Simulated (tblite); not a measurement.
Computed values, GFN2-xTB/tblite, gas phase, harmonic and unscaled. This tight-binding method is rough: wavenumbers can miss measured ones by several per cent, in bad cases by 10 to 20. One conformer each. Open shells enter through the occupations alone, without spin polarisation, and single modes of such species can be off by tens of per cent. Thermal functions are those of the rigid rotor and harmonic oscillator, without mixing of conformers.

Question: Order these by their ideal-gas entropy at 500 K and 1 bar, highest first (J/(mol K)).
A. `COC[C@]12C[C@@H]3[C@H](C1)[C@@H]32`
B. `F[C@@H]1C[CH][C@@H](Cl)C1` [radical]
C. `CCN1C[C@@H](C(F)(F)F)C=N1`
D. `FC(F)(F)C(F)(F)C=C(C)C`
E. `CC(=O)[C@@H]1CC12CCC2`

Answer: D (571.2), C (551.4), E (504.1), A (477.5), B (433.2).

| SMILES | atoms | mass (u) | symmetry number | modes under 300 cm⁻¹ | ZPE (kJ/mol) | S translation (J/(mol K)) | S rotation | S vibration | S spin | S | Cp |
| --- | --- | --- | --- | --- | --- | --- | --- | --- | --- | --- | --- |
| CC(C)=CC(F)(F)C(F)(F)F | 18 | 174.05 | 1 | 9 | 318.7 | 183.9 | 132.8 | 254.4 | 0.0 | 571.2 | 256.7 |
| CCN1C[C@@H](C(F)(F)F)C=N1 | 20 | 166.07 | 1 | 8 | 393.7 | 183.4 | 132.6 | 235.4 | 0.0 | 551.4 | 261.1 |
| CC(=O)[C@@H]1CC12CCC2 | 21 | 124.09 | 1 | 6 | 470.2 | 179.7 | 127.4 | 197.0 | 0.0 | 504.1 | 244.6 |
| COC[C@]12C[C@@H]3[C@H](C1)[C@@H]32 | 21 | 124.09 | 1 | 4 | 472.2 | 179.7 | 126.5 | 171.4 | 0.0 | 477.5 | 240.0 |
| F[C@@H]1C[CH][C@@H](Cl)C1 | 14 | 121.02 | 1 | 4 | 279.0 | 179.4 | 124.4 | 123.7 | 5.8 | 433.2 | 176.7 |

Entropies and Cp are for 500 K and 1 bar.

Of two of the runs behind this (GFN2-xTB harmonic vibrations; inputs of 14 to 21 atoms), the shorter needed 0.65 s of wall time and the longer 0.68 s, on one thread of AMD EPYC or Intel Xeon 6975P-C. The hosts were shared with other jobs, which can slow a run.
